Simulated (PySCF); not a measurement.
C4H4BrP3.
SMILES: `Cc1pcpc(Br)p1`

Level: PBE0/pcSseg-1 in PySCF, non-relativistic, on one gas-phase PBE0-D3(BJ)/def2-SVP geometry that isn't relaxed in the solvent. The solvent is an IEF-PCM continuum (cavity from Bondi-type radii × 1.2). Specific hydrogen bonds and non-electrostatic terms are outside this model. Spin–orbit coupling is left out although an atom past zinc is present.

```csv
run,E − E(gas) (kcal/mol),HOMO (eV),HOMO–LUMO gap (eV),dipole (D)
gas,0.00,-7.20,4.48,1.79
P,-2.36,-7.16,4.52,2.53
Q,-2.92,-7.16,4.54,2.73
```

Task: The runs were made in tetrahydrofuran and water. Which run belongs to which solvent?

Result: P = tetrahydrofuran, Q = water. The dielectric constants are 7.426 (tetrahydrofuran), 78.36 (water), and the energy falls further as ε rises. In this model the ground state sees the solvent through ε alone.

Task: How constant is the ratio of the lowering to (ε − 1)/(2ε + 1)?

Result: 
| solvent | (ε − 1)/(2ε + 1) | E − E(gas) (kcal/mol) | ratio (kcal/mol) | polarisation term (kcal/mol) |
| --- | --- | --- | --- | --- |
| tetrahydrofuran | 0.405 | -2.36 | -5.8 | -2.66 |
| water | 0.490 | -2.92 | -5.9 | -3.40 |

The ratio changes by +2.3 % in size from tetrahydrofuran to water. The polarisation term is half the interaction of the solute with the induced surface charges.

Time: 27 s; peak memory 1.1 GiB. Hardware: an Arm Neoverse V2 with one thread, no GPU, shared host with 192 logical CPUs at a one-minute load of 54. This is the whole shielding run at PBE0/pcSseg-1 in water, SCF included.
